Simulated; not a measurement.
Values are calculated unless marked as measured or tabulated.
All-electron atom: Mt+ in [Hg] 5f14 6p(up 3, down 2) 6d7 7s2 (not the ground configuration). Code: a radial shooting solver on a logarithmic mesh with Libxc functionals. Model: non-relativistic Kohn-Sham, TPSS, spin-polarised, spherical densities, point nucleus; open shells are filled with parallel spins first (spin-orbit coupling, left out, can overturn this in heavy ions); meta-GGA in the generalised Kohn-Sham scheme; relativity is left out, which matters for an element this heavy.

Radial electron density D(r) = 4 pi r^2 rho(r):

r (bohr)  D(r) (e/bohr)  spin D(r)
0.002251          36.67  0.0000190
0.0031            57.84   0.000102
0.004269          85.19   0.000387
0.005833          113.8    0.00122
0.008032          136.2    0.00357
0.01106           142.4    0.00926
0.01523           135.3     0.0208
0.02081           138.4     0.0385
0.02866           172.3     0.0574
0.03947           207.5     0.0723
0.05392           197.5      0.106
0.07425           186.5      0.174
0.1023            211.7      0.119
0.1397            179.7   -0.00498
0.1924            156.5      0.296
0.2649            157.5      0.218
0.3619            79.96      0.111
0.4984            69.88      0.821
0.6864            57.95   -0.00185
0.9377            26.70       1.13
1.291             15.88       3.30
1.778             7.809       2.43
2.43              2.998      0.835
3.346             1.085      0.113
4.608            0.2555   -0.00759
6.295           0.02756   -0.00339
8.669         0.0007712  -0.000169

D(r) has 5 maxima, at r = 0.0105, 0.0428, 0.106, 0.233, 0.553 bohr, and minima at 0.0173, 0.0685, 0.178, 0.428 bohr, inside which lie 1.88, 11.39, 31.72, 61.86 electrons.

The run behind this took 0.38 s of wall time on one thread (processor not recorded).
